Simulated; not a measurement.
Question: All-electron calculation, Dirac Kohn-Sham, PBE, spin-unpolarised, spherical densities, finite nucleus; open shells fill j = l - 1/2 first; Fermi nuclear charge, rms radius of each element as measured or else 0.836 A^(1/3) + 0.57 fm. Program: a radial shooting solver on a logarithmic mesh with Libxc functionals. Each species is in its NIST ground configuration. Rank Os3+, Re3+, W3+, Bi3+, Po3+, Au3+, Tl3+, At3+, Ir3+, Hg3+, Ta3+, Pb3+, Pt3+, Rn3+, Hf3+ by radius at which the density is 0.001 e/bohr^3 (bohr), largest first.

Answer: Rn3+ 3.73, At3+ 3.66, Po3+ 3.61, Bi3+ 3.46, W3+ 3.41, Re3+ 3.41, Os3+ 3.39, Pb3+ 3.39, Ta3+ 3.38, Ir3+ 3.37, Pt3+ 3.33, Au3+ 3.29, Hf3+ 3.27, Hg3+ 3.25, Tl3+ 3.21.

Time and hardware: 30 timed runs behind this needed 0.15 to 0.22 s of wall time each (median 0.17 s), on one thread (processor not recorded).
